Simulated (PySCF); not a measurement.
A PySCF script (with the pyscf-properties extension) for the NMR shieldings of SMILES F[C@@H]1C[C@@H](F)C[SiH](Br)C1, C$_{5}$H$_{9}$BrF$_{2}$Si, on a GFN2-xTB geometry:

```python
import basis_set_exchange as bse
import numpy as np
from pyscf import gto, dft
from pyscf.prop import nmr

atoms = """
F    -1.436766    2.123672   -1.191696
C    -0.628519    1.029921   -0.925258
C    -1.471356    0.003659   -0.169821
C    -0.767563   -1.340976   -0.006324
F    -0.331839   -1.767362   -1.253838
C     0.434148   -1.290242    0.925055
Si    1.664632   -0.003801    0.267339
Br    3.056171    0.534398    1.920044
C     0.592625    1.497747   -0.154121
H    -0.344776    0.630493   -1.906837
H    -2.397402   -0.142536   -0.730475
H    -1.729472    0.393870    0.816526
H    -1.488442   -2.100908    0.324627
H     0.879185   -2.284597    0.980232
H     0.088548   -1.040644    1.929430
H     2.485122   -0.483154   -0.836151
H     0.256205    2.011596    0.751099
H     1.130740    2.235181   -0.751487
"""
names = dict.fromkeys(["F", "C", "Si", "Br", "H"], "pcSseg-1")
basis = {el: gto.basis.parse(bse.get_basis(n, elements=[el], fmt="nwchem")) for el, n in names.items()}
mol = gto.M(atom=atoms, basis=basis, charge=0, verbose=0)
mf = dft.RKS(mol, xc="PBE0")
mf.grids.level = 2
mf.grids.alignment = dft.numint.BLKSIZE   # the property module wants whole blocks of grid points
mf.conv_tol = 1e-9
mf.kernel()

calc = nmr.RKS(mf)   # GIAO
C = mf.mo_coeff
Co = C[:, mf.mo_occ > 0]
resp = mf.gen_response(singlet=True, hermi=2)
def vind(x):   # induced exchange potential for any number of trial vectors
    d = np.einsum("pi,xij,qj->xpq", C, 2 * x.reshape(-1, C.shape[1], Co.shape[1]), Co, optimize=True)
    return np.einsum("xpq,pi,qj->xij", resp(d - d.transpose(0, 2, 1)), C, Co, optimize=True).ravel()
mo1, _ = nmr.rhf.solve_mo1(calc, with_cphf=vind)
sigma = calc.kernel(mo1)
for i, s in enumerate(sigma):   # ppm
    w = np.linalg.eigvalsh((s + s.T) / 2)
    print("%2d %-2s iso %8.1f  s11 %8.1f  s22 %8.1f  s33 %8.1f" % (i, mol.atom_pure_symbol(i), w.mean(), *w))
```

Problem. What are the results?

Solution. 
```
 0 F  iso    360.0  s11    299.2  s22    363.1  s33    417.8
 1 C  iso     98.8  s11     58.0  s22     80.1  s33    158.4
 2 C  iso    143.0  s11    129.9  s22    144.2  s33    155.0
 3 C  iso     94.7  s11     60.4  s22     77.4  s33    146.3
 4 F  iso    374.6  s11    345.2  s22    364.2  s33    414.3
 5 C  iso    159.2  s11    136.4  s22    158.3  s33    183.0
 6 Si iso    337.3  s11    294.4  s22    349.9  s33    367.8
 7 Br iso   2703.6  s11   2612.0  s22   2641.2  s33   2857.7
 8 C  iso    156.5  s11    135.5  s22    152.8  s33    181.3
 9 H  iso     26.6  s11     23.5  s22     27.9  s33     28.3
10 H  iso     29.0  s11     24.7  s22     27.7  s33     34.6
11 H  iso     30.3  s11     27.9  s22     28.6  s33     34.4
12 H  iso     26.2  s11     23.6  s22     24.6  s33     30.5
13 H  iso     29.8  s11     25.4  s22     28.7  s33     35.2
14 H  iso     30.8  s11     26.9  s22     29.8  s33     35.7
15 H  iso     26.2  s11     21.6  s22     25.5  s33     31.5
16 H  iso     30.2  s11     26.2  s22     30.4  s33     33.9
17 H  iso     29.5  s11     24.8  s22     28.7  s33     34.9
```

These numbers come from an equivalent density-fitted implementation of the same equations, which agrees with the script to about 0.01 ppm for H and up to a few tenths of a ppm for heavy atoms, so last digits may differ.

Relativistic effects, spin–orbit coupling among them, are left out; they matter for Br and for the light atoms bonded to it.

Size and cost of the density-fitted run: 229 basis functions, 97 s wall time on 1 thread of an Arm Neoverse N1, shared host; peak memory 1 GiB.
